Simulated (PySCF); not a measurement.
## Two-component Hartree-Fock for Am (americium, neutral)

Start: [Rn] 5f7 7s2; 5f5/2 filled at m_j = -5/2, -3/2, -1/2, +1/2, +3/2, +5/2; 5f7/2 filled at m_j = +7/2. Calculated with PySCF 2.14 in dyall-v2z (26s23p17d12f2g, 282 functions): generalised Hartree-Fock with the X2C-1e Hamiltonian and a Gaussian nucleus; one run each with spin-orbit coupling (SO) switched off, then screened by Boettger's factors.

```tsv
spinor shell	electrons	ε, spin-free (eV)	ε, screened SO (eV)	weight of nominal j (screened SO)	rms radius, screened SO (bohr)
1s1/2	2	-125796.4	-125698.6	1.000	0.0145
2s1/2	2	-23995.3	-23963.9	1.000	0.0589
2p1/2	2	-19775.9	-23112.6	1.000	0.0492
2p3/2	4	-19775.9	-18618.3	1.000	0.0592
3s1/2	2	-6209.2	-6198.8	1.000	0.150
3p1/2	2	-5033.5	-5811.4	1.000	0.143
3p3/2	4	-5033.5	-4755.3	1.000	0.162
3d3/2	4	-4028.8	-4151.9	1.000	0.141
3d5/2	6	-4028.8	-3940.4	1.000	0.146
4s1/2	2	-1657.6	-1654.1	1.000	0.323
4p1/2	2	-1268.3	-1476.3	1.000	0.322
4p3/2	4	-1268.3	-1192.7	1.000	0.360
4d3/2	4	-880.23	-910.59	1.000	0.358
4d5/2	6	-880.23	-857.62	1.000	0.369
4f5/2	6	-477.58	-484.05	0.995	0.357
4f7/2	8	-477.58	-469.72	0.997	0.362
5s1/2	2	-386.47	-385.42	1.000	0.668
5p1/2	2	-261.71	-312.75	0.998	0.695
5p3/2	4	-261.71	-242.88	0.999	0.774
5d3/2	4	-127.09	-135.85	0.868	0.876
5d5/2	6	-127.09	-120.50	0.912	0.892
6s1/2	2	-60.655	-60.548	1.000	1.50
6p1/2	2	-28.530	-37.874	0.965	1.67
6p3/2	4	-28.530	-25.258	0.983	1.96
5f5/2	6	-10.808	-10.677	0.619	1.42
5f7/2	1	-10.808	-9.826	1.000	1.46
7s1/2	2	-5.146	-5.170	1.000	4.74
```

| quantity | spin-free | screened SO |
| --- | --- | --- |
| E (hartree) | -30357.48173 | -30464.21418 |
| M_J | 7/2 | 7/2 |
| ⟨J²⟩ | 15.767 | 15.767 |
| ⟨L²⟩ | 0.000 | 0.746 |
| ⟨S²⟩ | 15.767 | 15.523 |

Each row is a mean over spinors that exchange with the open shell spreads, by up to 11.097 eV (5d5/2).

Rows whose weight is well below 1 are mixtures of j = l ± 1/2: exchange outweighs spin-orbit coupling there, and the label is only the starting occupation.

Breit and QED terms are absent; they matter most for the inner s and p1/2 levels.

Densities and radii are taken from the X2C orbitals without a picture-change correction, which distorts them close to the nucleus.

Without spin-orbit coupling the j labels of p, d and f shells carry no meaning; the spin-free column gives the mean over the occupied spinors of each nl shell.

Of two timed runs behind this, the shorter took 53 s of wall time and the longer 4.1 min, on 8 threads of Intel Xeon Platinum 8259CL. The hosts were shared, so the times are rough. Work shared with other runs, such as the integrals, isn't counted.
